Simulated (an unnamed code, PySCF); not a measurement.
Reaction 3 R1 + R2 → 3 P1 + P2, each structure at its B3LYP-D3(BJ)/def2-TZVP stationary point, reached from a drawn start (curvature not checked).
P1: CH4 (SMILES C), charge 0, multiplicity 1.
R1: H2 (SMILES [H][H]), charge 0, multiplicity 1.
P2: SiH4 (SMILES [SiH4]), charge 0, multiplicity 1.
R2: C3H10Si (SMILES C[SiH](C)C), charge 0, multiplicity 1.

P less R. No zero-point or thermal terms.

Correlated levels freeze the cores. CBS: X⁻³ extrapolation of the correlation energy, Hartree–Fock from the larger set.

Programs: unnamed code; PySCF for the D3/D4 terms. Each number belongs to the level named beside it.

Problem. Estimate the reaction energy that PBE-D4/def2-TZVPP returns for this input.

Solution. -0.76 eV

Problem. Estimate the reaction energy that BHLYP-D3(BJ)/def2-TZVPP returns for this input.

Solution. -1.03 eV

Problem. Estimate the reaction energy that MP2/CBS(cc-pV(T+d)Z, cc-pV(Q+d)Z) + ΔCCSD(T)/cc-pV(T+d)Z returns for this input.

Solution. -0.81 eV
